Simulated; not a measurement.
Reactions of CH₅AlS₂ (`[CH3][Al]([SH])[SH]`).

Gas-phase electronic energies from the program, PBE0-D4/def2-TZVP geometries. CBS: MP2 limit from def2 TZ/QZ plus the TZ coupled-cluster correction, frozen cores. This one scheme is used for every species. Functionals use def2-TZVPP. def2 core potentials past Kr. For As, Br, Ge, In outer-core shells are correlated without core-valence functions, which leaves a few kJ/mol of doubt a bond. Scalar relativity is left out up to krypton. Each species was taken in one conformer, which may not be the lowest.

| reaction | CCSD(T)/CBS(def2) (kJ/mol) |
| --- | --- |
| `[CH3][Al]([SH])[SH]` + `[CH3][InH][Br]` → `[SH][Al]([SH])[Br]` + `[CH3][InH][CH3]` | 22 |
| `[CH3][Al]([SH])[SH]` + `FC([SiH3])Cl` → `[SH][Al]([SH])[Cl]` + `CC(F)[SiH3]` | -183 |
| `[CH3][Al]([SH])[SH]` + `C=C[SiH2]N` → `[CH3][Al]([NH2])[SH]` + `C=C[SiH2]S` | 11 |
| `[CH3][Al]([SH])[SH]` + `[CH3][GeH]([NH2])[F]` → `[CH3][Al]([F])[SH]` + `[CH3][GeH]([NH2])[SH]` | ? |
| `[CH3][Al]([SH])[SH]` + `[F][Ge][Cl]` → `[CH3][Al]([SH])[Cl]` + `[F][Ge][SH]` | -26 |
| `[CH3][Al]([SH])[SH]` + `NBO` → `[CH3][Al]([OH])[SH]` + `NBS` | 27 |
| `[CH3][Al]([SH])[SH]` + `C[AsH]C` → `C[As](C)C` + `[SH][AlH][SH]` | ? |
| `[CH3][Al]([SH])[SH]` + `[F][Al]1[CH2]O[SiH2]1` → `[F][Al]([SH])[SH]` + `[CH3][Al]1[CH2]O[SiH2]1` | 14 |
| `[CH3][Al]([SH])[SH]` + `OCS` → `CSCO` + `[SH][AlH][SH]` | ? |
| `[CH3][Al]([SH])[SH]` + `[F][Ge][SH]` → `[SH][Al]([SH])[SH]` + `[CH3][Ge][F]` | 11 |

Task: Fill in the missing values. (An estimate is asked.)

Result: the program gave: `[CH3][Al]([SH])[SH]` + `[CH3][GeH]([NH2])[F]` → `[CH3][Al]([F])[SH]` + `[CH3][GeH]([NH2])[SH]`: -41.5 kJ/mol; `[CH3][Al]([SH])[SH]` + `C[AsH]C` → `C[As](C)C` + `[SH][AlH][SH]`: +23.8 kJ/mol; `[CH3][Al]([SH])[SH]` + `OCS` → `CSCO` + `[SH][AlH][SH]`: +36.1 kJ/mol.

Largest T1 diagnostic: 0.015, for `[F][Ge][SH]`.

Wall times of runs on species here (3 to 13 atoms): PBE0-D4/def2-TZVPP single point (29 runs), 0.95 to 6.5 s each; PBE0-D4/def2-TZVP vibrational analysis (25 runs), 18 s to 5.3 min each. They ran on 2 to 4 threads of various AMD EPYC, Arm Neoverse and Intel Xeon processors (where recorded). Some hosts were shared with other jobs. The program was a development build.
